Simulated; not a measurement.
**Molecular dynamics of BBrH$_{4}$O**

The input (input.yaml):

```yaml
crystal:
  periodic: [false, false, false]
  atoms:
    - { symbol: B, position_ang: [0.031835, 0.017339, 0.186079] }
    - { symbol: O, position_ang: [-0.13243, -0.073388, 1.642138] }
    - { symbol: H, position_ang: [-1.058751, -0.20249, 1.884773] }
    - { symbol: H, position_ang: [1.149745, -0.181526, -0.199256] }
    - { symbol: H, position_ang: [-0.951736, -0.155726, -0.486843] }
    - { symbol: Br, position_ang: [0.162071, 2.434591, 0.513638] }
    - { symbol: H, position_ang: [0.047565, 1.216898, 1.59927] }
basis:
  gaussian: { orbitals: def2-SVP }
hamiltonian:
  xc: pbe0
md:
  timestep: 0.5
  n_steps: 200
  ensemble: nve
  temperature: 300.0
  initial_velocities: maxwell_boltzmann
  seed: 11062
```

Command:

```bash
$ dft run input.yaml --threads 1 --pin off --max-ram 2048MiB --backend cpu --events-out ev --progress --plain --runs-dir out
```

It starts at the highest image of a converged band, a first-order saddle point between two minima.

Output, in part (one step line in 7, the closing report, with atoms numbered from 0):

```
md step     0: t =     0.00 fs  T =   300.0 K  F+E_penalty+E_count = -72813.05388887 eV  E_kin = 0.193890 eV  conserved = -72812.85999887 eV  (24 SCF iters)
md step     7: t =     3.50 fs  T =   236.0 K  F+E_penalty+E_count = -72813.01226877 eV  E_kin = 0.152511 eV  conserved = -72812.85975745 eV  (30 SCF iters)
md step    14: t =     7.00 fs  T =   143.4 K  F+E_penalty+E_count = -72812.95192569 eV  E_kin = 0.092661 eV  conserved = -72812.85926475 eV  (29 SCF iters)
md step    21: t =    10.50 fs  T =   156.2 K  F+E_penalty+E_count = -72812.96007885 eV  E_kin = 0.100931 eV  conserved = -72812.85914821 eV  (31 SCF iters)
md step    28: t =    14.00 fs  T =   226.0 K  F+E_penalty+E_count = -72813.00556786 eV  E_kin = 0.146093 eV  conserved = -72812.85947458 eV  (29 SCF iters)
md step    35: t =    17.50 fs  T =   271.5 K  F+E_penalty+E_count = -72813.03537273 eV  E_kin = 0.175483 eV  conserved = -72812.85988964 eV  (29 SCF iters)
md step    42: t =    21.00 fs  T =   307.1 K  F+E_penalty+E_count = -72813.05823510 eV  E_kin = 0.198481 eV  conserved = -72812.85975439 eV  (30 SCF iters)
md step    49: t =    24.50 fs  T =   439.7 K  F+E_penalty+E_count = -72813.14370099 eV  E_kin = 0.284210 eV  conserved = -72812.85949061 eV  (29 SCF iters)
md step    56: t =    28.00 fs  T =   596.1 K  F+E_penalty+E_count = -72813.24458762 eV  E_kin = 0.385275 eV  conserved = -72812.85931244 eV  (30 SCF iters)
md step    63: t =    31.50 fs  T =   672.0 K  F+E_penalty+E_count = -72813.29366587 eV  E_kin = 0.434285 eV  conserved = -72812.85938122 eV  (30 SCF iters)
md step    70: t =    35.00 fs  T =   698.2 K  F+E_penalty+E_count = -72813.31087091 eV  E_kin = 0.451221 eV  conserved = -72812.85964964 eV  (29 SCF iters)
md step    77: t =    38.50 fs  T =   756.2 K  F+E_penalty+E_count = -72813.34857787 eV  E_kin = 0.488728 eV  conserved = -72812.85984961 eV  (29 SCF iters)
md step    84: t =    42.00 fs  T =   825.0 K  F+E_penalty+E_count = -72813.39293044 eV  E_kin = 0.533188 eV  conserved = -72812.85974235 eV  (33 SCF iters)
md step    91: t =    45.50 fs  T =   839.4 K  F+E_penalty+E_count = -72813.40193842 eV  E_kin = 0.542527 eV  conserved = -72812.85941120 eV  (33 SCF iters)
md step    98: t =    49.00 fs  T =   839.3 K  F+E_penalty+E_count = -72813.40160504 eV  E_kin = 0.542421 eV  conserved = -72812.85918386 eV  (24 SCF iters)
md step   105: t =    52.50 fs  T =   909.2 K  F+E_penalty+E_count = -72813.44697294 eV  E_kin = 0.587644 eV  conserved = -72812.85932905 eV  (33 SCF iters)
md step   112: t =    56.00 fs  T =  1012.4 K  F+E_penalty+E_count = -72813.51409347 eV  E_kin = 0.654338 eV  conserved = -72812.85975551 eV  (32 SCF iters)
md step   119: t =    59.50 fs  T =  1048.1 K  F+E_penalty+E_count = -72813.53725924 eV  E_kin = 0.677381 eV  conserved = -72812.85987780 eV  (33 SCF iters)
md step   126: t =    63.00 fs  T =  1038.6 K  F+E_penalty+E_count = -72813.53094745 eV  E_kin = 0.671277 eV  conserved = -72812.85967004 eV  (30 SCF iters)
md step   133: t =    66.50 fs  T =  1056.9 K  F+E_penalty+E_count = -72813.54235857 eV  E_kin = 0.683082 eV  conserved = -72812.85927678 eV  (24 SCF iters)
md step   140: t =    70.00 fs  T =  1118.7 K  F+E_penalty+E_count = -72813.58229011 eV  E_kin = 0.723030 eV  conserved = -72812.85926045 eV  (25 SCF iters)
md step   147: t =    73.50 fs  T =  1140.9 K  F+E_penalty+E_count = -72813.59687774 eV  E_kin = 0.737357 eV  conserved = -72812.85952058 eV  (33 SCF iters)
md step   154: t =    77.00 fs  T =  1129.2 K  F+E_penalty+E_count = -72813.58967487 eV  E_kin = 0.729833 eV  conserved = -72812.85984160 eV  (33 SCF iters)
md step   161: t =    80.50 fs  T =  1129.9 K  F+E_penalty+E_count = -72813.59014416 eV  E_kin = 0.730254 eV  conserved = -72812.85988986 eV  (34 SCF iters)
md step   168: t =    84.00 fs  T =  1132.2 K  F+E_penalty+E_count = -72813.59121160 eV  E_kin = 0.731770 eV  conserved = -72812.85944202 eV  (25 SCF iters)
md step   175: t =    87.50 fs  T =  1141.5 K  F+E_penalty+E_count = -72813.59702445 eV  E_kin = 0.737728 eV  conserved = -72812.85929608 eV  (25 SCF iters)
md step   182: t =    91.00 fs  T =  1097.9 K  F+E_penalty+E_count = -72813.56879244 eV  E_kin = 0.709553 eV  conserved = -72812.85923917 eV  (29 SCF iters)
md step   189: t =    94.50 fs  T =  1122.0 K  F+E_penalty+E_count = -72813.58484141 eV  E_kin = 0.725127 eV  conserved = -72812.85971470 eV  (29 SCF iters)
md step   196: t =    98.00 fs  T =  1154.1 K  F+E_penalty+E_count = -72813.60575397 eV  E_kin = 0.745863 eV  conserved = -72812.85989143 eV  (29 SCF iters)
md step   200: t =   100.00 fs  T =  1130.5 K  F+E_penalty+E_count = -72813.58992445 eV  E_kin = 0.730620 eV  conserved = -72812.85930438 eV  (24 SCF iters)
Total energy: -72813.58995070 eV, -2675.8500758643 hartree
Atom 0 at     0.014123    -1.094229     0.424243 Å, force     0.189354     0.481088    -0.119108 eV/Å
Atom 1 at    -0.312853    -1.188446     1.730574 Å, force    -1.032722     0.878098     0.056292 eV/Å
Atom 2 at    -1.066661    -0.588103     1.969762 Å, force     1.018369    -0.944521    -0.325605 eV/Å
Atom 3 at     0.996944    -1.685406     0.036194 Å, force    -0.118239    -0.208985     0.129647 eV/Å
Atom 4 at    -0.583183    -0.356405    -0.352287 Å, force    -0.064561    -0.232425     0.261441 eV/Å
Atom 5 at     0.184539     2.802371     0.477969 Å, force    -0.037219    -0.013505     0.001568 eV/Å
Atom 6 at     1.112307     3.772149     0.013976 Å, force     0.045018     0.040251    -0.004235 eV/Å
Dipole moment:    -0.128320     0.383381     0.018441 e Å
```

The run went to its last step. The conserved energy stayed within 0.13 meV per atom of its start (net change 0.099 meV per atom), so the integration is sound. The kinetic energy rose, since the run started high on the potential surface and went downhill. It ends in pieces (BH3O + BrH), so much of that is their flight and rotation, not heat. A run of 0.1 ps of so small a system gives no equilibrium averages. The orbitals stay closed-shell, which can raise the energy where a bond breaks towards radicals; this wasn't checked here.

Between its relaxed ends the band would form B1–Br6, O2–H7 and break Br6–H7. These pairs go: B1–Br6 2.44 → 3.90 Å, O2–H7 1.30 → 5.44 Å, Br6–H7 1.64 → 1.42 Å. In the last frame they stand as before the step (other bonds may differ from the relaxed reactants and products). It ends as BH3O + BrH. Pairs count as bonded within 1.25 times the sum of covalent radii (0.12 Å more for H–H).

Last frame:

```xyz
7
Properties=species:S:1:pos:R:3
B 0.014 -1.094 0.424
O -0.313 -1.188 1.731
H -1.067 -0.588 1.970
H 0.997 -1.685 0.036
H -0.583 -0.356 -0.352
Br 0.184 2.802 0.478
H 1.112 3.772 0.014
```

Run time: 4.2 min on 1 thread of AMD EPYC 9R45 96-Core Processor (Zen 5), on a shared host, peak memory 0.2 GiB.
